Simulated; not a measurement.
A geometry optimisation was started from the structure below. [BH2]+ (intended: bonds B1–H2, B1–H3), every atom displaced at random, sigma 0.10 A.

```xyz
3

B      0.0333     0.0110     0.0121
H     -1.2375    -0.0523    -0.0136
H      1.2041     0.0412     0.0015
```
Charge +1, spin multiplicity 1.

Problem. Does this structure survive relaxation with PBE-D3(BJ)/def2-TZVP, restricted as run, and what comes out?

Solution. After 5 energy evaluations the energy has fallen by 2.03 kcal/mol and the intended bonds are there. The end point (D∞h): minimum.

Final geometry:
Bond lengths (Å): B1–H2 1.186, B1–H3 1.186; angles (°): H2–B1–H3 180.0.

Bonds are judged by distance (1.2 times the sum of covalent radii, 1.32 for bridging hydrogen, 1.5 where pieces are held stiffly; atoms across a flat four-ring of two O, N, S or halogen bridges, and doubly bridged s-block atoms, are not joined).
